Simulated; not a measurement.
The numbers below are computed, except where a source is named.
All-electron atom: Fr XXXVII in [Kr] 4d10 4f5.

Code: a radial shooting solver on a logarithmic mesh with Libxc functionals. Model: non-relativistic Kohn-Sham, PBE, spin-polarised, spherical densities, point nucleus; open shells are filled with parallel spins first (spin-orbit coupling, left out, can overturn this in heavy ions); relativity is left out, which matters for an element this heavy.

Energy parts (Ry):
part                       energy
total                 -43541.0544
kinetic                43534.9081
electron-nucleus      -98116.7236
Hartree                11727.7562
exchange-correlation    -686.9951

Orbitals (lengths in bohr, moments of r in powers of bohr; <r^-3> diverges for s and p1/2):
orbital  occ.  eigenvalue (Ry)  <r^-3>  <1/r>
1s down     1        -6670.284       -  86.44
1s up       1        -6670.283       -  86.44
2s up       1        -1223.602       -  20.44
2s down     1        -1223.562       -  20.44
2p up       3        -1184.642   23610  20.48
2p down     3        -1184.619   23610  20.49
3s up       1        -374.3664       -  8.046
3s down     1        -373.6654       -  8.055
3p up       3        -355.7690    5326  8.004
3p down     3        -355.1381    5341  8.014
3d up       5        -321.1345   959.5  7.936
3d down     5        -320.6907   962.2  7.945
4s up       1        -154.6661       -  3.816
4s down     1        -154.0147       -  3.807
4p up       3        -146.2209    1537  3.755
4p down     3        -145.5616    1526  3.744
4d up       5        -130.7745   261.2  3.635
4d down     5        -130.0773   259.0  3.623
4f up       5        -110.5079   69.31  3.447
4f down     0        -109.6708   68.98  3.438

The highest occupied level is 4f up at -1503.5 eV. Virial ratio -V/T = 2.00014. The density falls to 0.001 e/bohr^3 at r = 1.06 bohr. The spin density at the nucleus is -6.72 e/bohr^3 (1s 0.02, 2s -2.49, 3s -13.99, 4s 9.74). Spin moment in Bohr magnetons: 5. For comparison, the ionisation energy in NIST's Atomic Spectra Database is 1530 eV (theoretical). In exact Kohn-Sham theory the highest level is minus the ionisation energy, but local and semilocal functionals leave it too shallow, through self-interaction and a potential that decays too fast; potentials with the right tail come closer. Summed over all electrons, <r^2> = 3.972 bohr^2, which gives a Langevin (diamagnetic) susceptibility term of -3.15 x 10^-6 cm^3/mol. The electron density at the nucleus is 4.741e+05 e/bohr^3.

The calculation behind this took 0.16 s on one thread (processor not recorded).
